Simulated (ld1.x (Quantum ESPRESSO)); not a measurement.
## Rb: excitation energies, all-electron against TM

ld1.x (Quantum ESPRESSO) 7.5 input, shortened:

```
&input
   title='Rb', zed=37., rel=0, dft='PBE', iswitch=3,
   config='[Kr] 4d-2 5s0.75 5p0.25'
 /
 &inputp
   pseudotype=2, tm=.true., lloc=0,
   nlcc=.false.
 /
3
4P  2  1   6.00   0.00  2.00  2.00  0.0
4D  3  2  -2.00   0.15  1.80  1.80  0.0
4S  1  0   2.00   0.00  1.40  1.40  0.0
 &test
   configts(1)='4s2 4p6 5s0.75 5p0.25'
 /
```

Occupied shells without a wave of their own: 5p, 5s. They enter only through the test configuration that unscreens the potential.

Energies are relative to the spin-unpolarised reference configuration 4s2 4p6 5s0.75 5p0.25; without spin polarisation the order of configurations can differ from experiment.

```tsv
valence configuration	charge	ΔE all-electron (eV)	error AE − PS (meV)
4s2 4p6 5s1 5p0	0	-0.357	+1.5
4s2 4p6 5s0 5p0	+1	3.728	-19
4s2 4p6 5s0.5 5p0	+0.5	1.197	-6.2
4s2 4p5 5s1 5p0	+1	20.847	+13
4s1 4p6 5s1 5p0	+1	36.225	+44
4s2 4p6 5s0 5p1	0	1.096	-4.9
```

Note: ghost state, extra bound levels that the all-electron valence spectrum of the same l lacks: d at -169.1 eV. A true bound ghost makes a file unfit for plane-wave use.

The run behind this took 0.79 s (wall time) on one thread (processor not recorded).
